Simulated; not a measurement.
`[AlH2][SiH2][SiH2][SiH3]` + `OB[SiH3]` → `[SiH3]BO[SiH3]` + `[AlH2][SiH2][SiH3]` at 400 K and 1 bar (cleavage of the Si–Si bond).

Gas-phase electronic energies from the program, PBE0-D4/def2-TZVP geometries. CCSD(T)/CBS is the MP2 limit (def2-TZVPP, def2-QZVPP) plus CCSD(T) − MP2 in def2-TZVPP, frozen cores. One conformer a species, not always the lowest. Close contacts that the SMILES don't draw, and that count in the energies: H···Al 2.01 Å in `[AlH2][SiH2][SiH2][SiH3]`.

```tsv
species	CCSD(T)/CBS energy (Eh)	H − E (kJ/mol)	S (J/(mol·K))
`[AlH2][SiH2][SiH2][SiH3]`	-1114.63456	234.9	441.2
`OB[SiH3]`	-392.07510	161.1	321.7
`[SiH3]BO[SiH3]`	-682.38605	210.5	396.3
`[AlH2][SiH2][SiH3]`	-824.34741	178.8	397.3
```

H − E and S are ideal-gas, rigid-rotor, harmonic terms from PBE0-D4/def2-TZVP, for one conformer and one mirror image of each species. 1 Eh = 2625.50 kJ/mol, R = 8.31446 J/(mol·K).

Question: By hand: ΔE, ΔH, ΔS and ΔG.

Answer: ΔE = (-682.38605) + (-824.34741) − (-1114.63456) − (-392.07510) = -0.02380 Eh = -62.5 kJ/mol. Δ(H − E) = 210.5 + 178.8 − 234.9 − 161.1 = -6.7, so ΔH = -69.2 kJ/mol. ΔS = 396.3 + 397.3 − 441.2 − 321.7 = 30.7 J/(mol·K). ΔG = -69.2 − 400 × (30.7)/1000 = -81.5 kJ/mol.

Question: By hand: the equilibrium constant, and the temperature at which ΔG would vanish if ΔH and ΔS stayed fixed.

Answer: log₁₀ K = −ΔG/(RT ln 10) = 10.6. ΔH and −TΔS have one sign here, so there is no such temperature.

ΔH outweighs TΔS. A doubt of 5 kJ/mol in ΔE shifts log₁₀ K by 0.7 here. Other conformers and mirror images would add mixing entropy, several J/(mol·K) or more a flexible species. Modes under 60 cm⁻¹, often nearly free rotors, make the harmonic entropy too high. These are equilibria of isolated gas molecules and say nothing of rates. Largest T1 diagnostic: 0.014 (customary marks: 0.02 for closed shells, 0.045 for open ones).

Wall-clock times of runs on species here (8 to 13 atoms): PBE0-D4/def2-TZVPP single point (4 runs), 1.9 to 5.5 s each; MP2/def2-QZVPP single point (4 runs), 11 to 34 s each; PBE0-D4/def2-TZVP relaxation (4 runs), 19 s to 2 min each; CCSD(T)/def2-TZVPP single point (4 runs), 23 s to 9.7 min each; PBE0-D4/def2-TZVP vibrational analysis (4 runs), 57 s to 4 min each. They ran on 2 to 4 threads of various Arm Neoverse and Intel Xeon processors. The hosts were shared, so the times are rough. The program was a development build.
